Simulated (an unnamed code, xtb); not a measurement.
System: C$_{2}$HCl$_{2}$F$_{2}$, net charge 0, doublet state. It need not be the lowest isomer of its formula. 
Geometry from a B3LYP-D3(BJ)/def2-TZVP (unnamed code) optimisation:
SMILES: F[C](F)C(Cl)Cl
```xyz
7

C     -1.1571     0.0666    -0.3312
F     -1.7710    -0.8928    -1.0133
F     -1.6445     0.1743     0.8906
C      0.3170     0.1063    -0.4927
Cl     1.1054    -1.3186     0.3148
Cl     0.9658     1.6362     0.1317
H      0.5688     0.0311    -1.5443
```
Charge 0, spin multiplicity 2.

Harmonic wavenumbers from GFN2-xTB (xtb, at its own minimum), cm⁻¹: 55, 115, 171, 224, 356, 429, 433, 522, 719, 850, 1083, 1122, 1242, 1329, 2964.

Q: Give the harmonic wavenumbers at B3LYP-D3(BJ)/def2-TZVP (unnamed code, finite differences of forces, unscaled).

A: 76, 164, 202, 261, 387, 553, 594, 675, 768, 866, 1184, 1211, 1322, 1344, 3157 cm⁻¹. Zero-point energy 18.2 kcal/mol.

Q: From these and the geometry, give the ideal-gas thermochemistry at 298.15 K and 1 atm (rigid rotor, harmonic oscillator).

A: Point group C1, rotational symmetry number 1. Rotational constants 2.565, 1.895, 1.324 GHz. S(trans) 40.59, S(rot) 28.30, S(vib) 13.14, S(elec, spin only) 1.38, S 83.4 cal/(mol K). H(298) - H(0) 4.52 kcal/mol; G - E(el) -2.1 kcal/mol.
